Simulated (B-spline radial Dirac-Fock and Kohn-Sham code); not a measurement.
# No: input and output of one calculation

ΔSCF core binding energies without Breit or QED terms, calculated with a B-spline atomic structure program. Keys: rel is the Hamiltonian (dirac, or spin-free x2c and nr, where L3 and M5 stand for the whole 2p and 3d shells), method is hf or an exchange,correlation pair (spin-unpolarised, also for the hole states), nuc the nuclear model, radius_factor scales its radius, rmax is the box in bohr, h the logarithmic mesh step, order the B-spline order, points the quadrature points per cell, c_factor scales the speed of light, and damp, ndamp, maxit and tol steer the iteration. The run stops when the commutator error falls below 10·tol·max(1, Z/10), or the numerical noise floor, and the energy has settled to about 1e-8 Ha; the virial ratio is −V/T.

Input (task.json):

```json
{"items": [{"Z": 102, "q": 0, "cfg": [[1, 0, 2], [2, 0, 2], [2, 1, 6], [3, 0, 2], [3, 1, 6], [3, 2, 10], [4, 0, 2], [4, 1, 6], [4, 2, 10], [4, 3, 14], [5, 0, 2], [5, 1, 6], [5, 2, 10], [5, 3, 14], [6, 0, 2], [6, 1, 6], [7, 0, 2]], "A": 259, "rrms": 5.8989, "do": "settings", "holes": ["K", "L3", "M5"],
  "settings": [{"rel": "dirac", "method": "hf", "nuc": "fermi", "radius_factor": 1.0, "rmax": 45.0, "h": 0.3, "order": 8, "points": 10, "c_factor": 1.0, "maxit": 68, "damp": 0.995, "ndamp": 100, "tol": 1e-08}]}]}
```

Command: `python xray2_run.py task.json out`

Ground-state iterations:

```
iter   energy (Ha)        error
   1   -36736.28658964  5.56e+00
   2   -36652.64640103  1.15e+00
   3   -36653.14178650  1.14e+00
   4   -36653.64258404  1.13e+00
   5   -36708.39801696  7.47e-01
   6   -36738.47343979  3.71e-01
   7   -36738.55067639  3.68e-01
   8   -36738.62372325  3.64e-01
   9   -36738.69308928  3.61e-01
  10   -36738.75915018  3.58e-01
  11   -36738.82220357  3.55e-01
  12   -36738.88249513  3.52e-01
  13   -36738.94023307  3.48e-01
  14   -36738.99559727  3.45e-01
  15   -36739.04874540  3.42e-01
  23   -36739.40832585  3.19e-01
  31   -36739.68045526  2.98e-01
  39   -36739.89157851  2.79e-01
  47   -36740.05802430  2.61e-01
  55   -36740.19075740  2.44e-01
  63   -36740.29752617  2.29e-01
  68   -36740.35365451  2.21e-01
```

The ground state had not converged after 68 iterations, with total energy -36740.35365 Ha, virial ratio 1.76839 and highest orbital energy -6.19 eV. ΔSCF binding energies: K (1s) 150257.7 eV, L3 (2p3/2) 21925.2 eV, M5 (3d5/2) 4745.7 eV (not all states converged, so these are not final).

Task: One setting is unsound. Which, and why?

Result: damp is so close to 1 that the orbitals hardly move in each step. With the default settings (Dirac Hartree-Fock): The ground state converged in 14 iterations, with total energy -36740.79901 Ha, virial ratio 1.76629 and highest orbital energy -5.70 eV. ΔSCF binding energies: K (1s) 150269.4 eV, L3 (2p3/2) 21937.0 eV, M5 (3d5/2) 4757.5 eV.
